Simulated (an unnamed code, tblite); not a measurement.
Removing and adding an electron: ZnMe(CCH) (C₃H₄Zn). The state is a singlet with charge 0. Geometry: B3LYP-D4/def2-SVP. The unnamed code, gas phase; energy differences of separate SCF runs; the oxidised species was run as a doublet alone; the reduced species was run as a doublet alone.

```tsv
atom	x (Å)	y (Å)	z (Å)
Zn1	-0.024	0.009	-0.022
C2	-1.370	0.521	-1.321
H3	-2.120	-0.276	-1.448
H4	-0.916	0.719	-2.305
H5	-1.899	1.434	-1.003
C6	1.295	-0.492	1.249
C7	2.144	-0.815	2.066
H8	2.891	-1.099	2.785
```

The xTB rows come from tblite. HOMO above LUMO, or a gap near zero within one spin, warns that the state may not be the lowest or that an electron is smeared out.

```json
{"level": "GFN1-xTB", "−HOMO (eV)": "10.91", "vertical IE (eV)": "14.00", "−LUMO (eV)": "5.71", "vertical EA (eV)": "2.80", "HOMO–LUMO gap (eV)": "5.20", "IE − EA (eV)": "11.20", "remarks": "–"}
{"level": "GFN2-xTB", "−HOMO (eV)": "10.26", "vertical IE (eV)": "13.60", "−LUMO (eV)": "4.68", "vertical EA (eV)": "1.23", "HOMO–LUMO gap (eV)": "5.57", "IE − EA (eV)": "12.37", "remarks": "–"}
{"level": "PBE-D4/def2-TZVP", "−HOMO (eV)": "6.65", "vertical IE (eV)": "9.79", "−LUMO (eV)": "1.36", "vertical EA (eV)": "–", "HOMO–LUMO gap (eV)": "5.29", "IE − EA (eV)": "–", "remarks": "gap within one spin near zero (+1 doublet)"}
{"level": "PBE-D4/def2-TZVPD", "−HOMO (eV)": "6.67", "vertical IE (eV)": "–", "−LUMO (eV)": "1.38", "vertical EA (eV)": "-0.46", "HOMO–LUMO gap (eV)": "5.28", "IE − EA (eV)": "–", "remarks": "HOMO above zero (-1 doublet)"}
{"level": "r2SCAN-D4/def2-TZVP", "−HOMO (eV)": "6.86", "vertical IE (eV)": "9.82", "−LUMO (eV)": "1.09", "vertical EA (eV)": "–", "HOMO–LUMO gap (eV)": "5.77", "IE − EA (eV)": "–", "remarks": "gap within one spin near zero (+1 doublet)"}
{"level": "r2SCAN-D4/def2-TZVPD", "−HOMO (eV)": "6.87", "vertical IE (eV)": "–", "−LUMO (eV)": "1.11", "vertical EA (eV)": "-0.53", "HOMO–LUMO gap (eV)": "5.77", "IE − EA (eV)": "–", "remarks": "HOMO above zero (-1 doublet)"}
{"level": "PBE0-D4/def2-TZVP", "−HOMO (eV)": "7.82", "vertical IE (eV)": "10.01", "−LUMO (eV)": "0.55", "vertical EA (eV)": "–", "HOMO–LUMO gap (eV)": "7.27", "IE − EA (eV)": "–", "remarks": "–"}
{"level": "PBE0-D4/def2-TZVPD", "−HOMO (eV)": "7.83", "vertical IE (eV)": "–", "−LUMO (eV)": "0.59", "vertical EA (eV)": "-0.56", "HOMO–LUMO gap (eV)": "7.24", "IE − EA (eV)": "–", "remarks": "HOMO above zero (-1 doublet)"}
```

   A HOMO above zero means that the electron is unbound at that level or that self-interaction error raises the level; the energy of removing that electron tells which. Raw xTB energy differences between charge states are shifted by several eV; the methods need an empirical correction for them. A negative affinity means that the extra electron isn't bound; its size then hangs on the basis.

Wall time of the runs with 8 atoms in the input: PBE-D4/def2-TZVPD single point in the unnamed code (2 runs), 5.5 to 22 s each on 4 threads; r2SCAN-D4/def2-TZVP single point in the unnamed code (2 runs), 6 to 27 s each on 4 threads; PBE0-D4/def2-TZVP single point in the unnamed code (2 runs), 5 to 30 s each on 4 threads; PBE-D4/def2-TZVP single point in the unnamed code (2 runs), 4.2 to 35 s each on 4 threads; r2SCAN-D4/def2-TZVPD single point in the unnamed code (2 runs), 9.1 to 38 s each on 4 threads; PBE0-D4/def2-TZVPD single point in the unnamed code (2 runs), 7.5 to 81 s each on 4 threads. They ran on Intel Xeon at 2.5 GHz. The times give a sense of scale, and aren't a controlled comparison. The hosts were shared, and the unnamed code was a development build.
